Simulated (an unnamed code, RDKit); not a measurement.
Molecule: C$_{2}$H$_{6}$Cl$_{2}$Ge, net charge 0, singlet state. SMILES: [CH3][Ge]([CH3])([Cl])[Cl]

Atoms: C1, Ge2, C3, Cl4, Cl5, H6, H7, H8, H9, H10, H11. Bonds: C1-Ge2, C1-H6, C1-H7, C1-H8, Ge2-C3, Ge2-Cl4, Ge2-Cl5, C3-H9, C3-H10, C3-H11.

Optimised bond lengths (Å) and angles (degrees) at several levels: UFF with RDKit; r2SCAN/def2-TZVP with the unnamed code; B3LYP-D3(BJ)/def2-TZVP with the unnamed code.

```
coordinate    UFF  r2SCAN/def2-TZVP  B3LYP-D3(BJ)/def2-TZVP
----------  -----  ----------------  ----------------------
C1-Ge2      1.944             1.936                   1.946
C1-H6       1.109             1.091                   1.090
C1-H7       1.109             1.090                   1.088
Ge2-C3      1.944             1.936                   1.946
Ge2-Cl4     2.165             2.162                   2.177
Ge2-C1-H6   109.4             109.7                   109.5
Ge2-C1-H7   109.4             109.3                   109.2
```
